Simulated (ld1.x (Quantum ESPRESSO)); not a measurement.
How hard is this platinum (Pt) TM semilocal potential?

| Quantity | Value |
| --- | --- |
| Element | platinum |
| Generator | ld1.x (Quantum ESPRESSO) 7.5 |
| Type | norm-conserving Troullier–Martins (semilocal form) |
| Functional | PBEsol |
| Relativity | scalar-relativistic |
| Frozen core | [Xe] 4f14 |
| Valence charge | 10 |
| Reference configuration | 5d9 6s1 6p0 |
| Partial waves | 6s (bound): rc 2.60 bohr; 6p (bound, empty): rc 3.00 bohr; 5d (bound): rc 1.45 bohr |
| Local potential | the d channel |
| Core correction | none |

The pseudo-atom Hamiltonian at the reference potential is diagonalised in spherical Bessel functions j_l(qr) that vanish at 20 bohr, with q² up to the cutoff. All-electron valence levels (Ry): 6s -0.4187, 6p -0.0572, 5d -0.4533.

How do the lowest levels (Ry) of each channel move with the cutoff, and are there ghosts?

```
cutoff (Ry)     s #1     p #1    p #2     d #1  Σ f·Δε (mRy)
          8  -0.4138  -0.0569  0.0573   0.0395        4439.8
         12  -0.4148  -0.0570  0.0573  -0.1017        3167.5
         15  -0.4164  -0.0571  0.0573  -0.1926        2347.8
         21  -0.4185  -0.0571  0.0572  -0.3680         767.0
         30  -0.4186  -0.0571  0.0572  -0.4383         134.8
         40  -0.4187  -0.0571  0.0572  -0.4524           7.8
         45  -0.4187  -0.0571  0.0572  -0.4526           5.4
         55  -0.4187  -0.0571  0.0572  -0.4527           4.6
         70  -0.4187  -0.0571  0.0572  -0.4531           1.2
         80  -0.4187  -0.0571  0.0572  -0.4532           0.4
        100  -0.4187  -0.0571  0.0572  -0.4532           0.1
        400  -0.4187  -0.0571  0.0572  -0.4532           0.0
```

Result: no extra level below or beside the all-electron valence levels (s, p, d tested); the semilocal form is local in each channel, so this says nothing of the separable form that plane-wave codes build from it; 10 mRy is reached at 40 Ry and 1 mRy at 80 Ry.

Run time: the calculation behind this needed 3.7 s of wall time on one thread (processor not recorded).
